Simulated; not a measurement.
An input meant for Au₃S⁺ (charge 1, singlet).

```yaml
crystal:
  periodic: [false, false, false]
  atoms:
    - {symbol: Au, position_ang: [0.938388, 1.734736, 0.202895]}
    - {symbol: Au, position_ang: [-0.431225, -0.619785, -1.834348]}
    - {symbol: Au, position_ang: [0.716444, -0.519376, 0.151172]}
    - {symbol: S, position_ang: [0.666444, -0.519376, 0.151172]}
basis:
  gaussian: {orbitals: def2-TZVP, nuclear_model: gaussian}
total_charge: 1
hamiltonian: {xc: {name: r2SCAN}, dispersion: d4}
scf: {omitted_lower_state_checks: [starts]}
```

```sh
$ dft run in.yaml --threads 4 --pin off --events-out ev --progress --plain --max-ram 3916MiB
```

Output, abridged:

```
Functional definition: r2SCAN
1335 factors; their error is unknown
mean field evaluation 1: about 66435.5055 eV, gradient 7.2e2 eV
mean field evaluation 2: about 69305.3687 eV, gradient 1.3e3 eV
mean field evaluation 4: about 68252.4874 eV, gradient 9.1e2 eV
mean field evaluation 8: about 66064.9522 eV, gradient 4.9e2 eV
mean field evaluation 16: about 65763.4886 eV, gradient 6.4e-4 eV
a density is far from that of the atoms, so the factors are made again for it
1530 factors; integrals over basis functions are off by at most 1.4e-4 eV
mean field 65763.48914546 eV, 2416.7636500018 hartree, gradient 1.1e-5 eV, S^2 0.000000; 0 other end points of the search recorded, 0 dependent functions left out
reference 65763.48913218 eV, 2416.7636495136 hartree; 36, 36 occupied and 121, 121 virtual orbitals, 1530 factors
Total energy: 65763.44594252 eV, 2416.7620623231 hartree
Checks for a lower state left out: starts
```

In this input one atom was put on top of another. The run converged. The result belongs to that input, not to the species as meant.

In the def2 sets Au takes a core potential; there is no spin–orbit coupling.

Time and hardware: the calculation behind this (4 atoms in its input) took 29 s of wall time on 4 threads of Arm Neoverse V2. The host was shared, and the program was a development build.
